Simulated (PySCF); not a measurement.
Run record: geometry optimisation, 2-isopropylpyridine, `CC(C)c1ccccn1`.

Method: PBE0-D3(BJ)/def2-SVP geometry optimisation, gas phase (PySCF 2.14.0). Start geometry: GFN2-xTB. The input is one job of a driver script: a line of settings, then coordinates in Å.

Input:
```
{"job": {"xc": "PBE0", "basis": "def2-SVP", "d3": "d3bj", "grid": 2, "kind": "geom"}, "charge": 0, "multiplicity": 1}
C     -1.777219    -0.099911     1.457135
C     -1.322815    -0.351341     0.018807
C     -2.004726     0.623653    -0.941863
C      0.172200    -0.183301    -0.071985
C      1.004753    -1.227346    -0.464065
C      2.370472    -1.009348    -0.528264
C      2.863393     0.242888    -0.198388
C      1.953393     1.217690     0.180713
N      0.651601     1.014269     0.242791
H     -2.856968    -0.200336     1.537676
H     -1.309802    -0.812175     2.134027
H     -1.489796     0.903536     1.758353
H     -1.581064    -1.377066    -0.265969
H     -1.698794     0.424469    -1.966932
H     -3.085898     0.527367    -0.876502
H     -1.721832     1.641390    -0.687727
H      0.587003    -2.191331    -0.714437
H      3.038894    -1.803257    -0.831015
H      3.920456     0.456323    -0.234190
H      2.281600     2.214505     0.448800
```

Output:
```
step   0  E = -365.54743857  max force = 0.010264
step   1  E = -365.54925488  max force = 0.002237
step   2  E = -365.54926880  max force = 0.000413
optimisation converged
```

Energies in Eh; «max force» is the largest Cartesian gradient component in Eh/bohr.

Problem. Give the first gradient maximum in eV/Å.

Solution. With 1 Eh/bohr = 51.422 eV/Å, 0.528 eV/Å.

Main results: final energy -365.54927 Eh after 2 steps; dipole 1.73 D.

On one thread, Arm Neoverse V2 (aarch64), no GPU, on a shared host, this took 42 s wall and 0.83 GiB of memory at its peak.
Labels such as C1 count atoms from 1, the log's own numbers from 0.
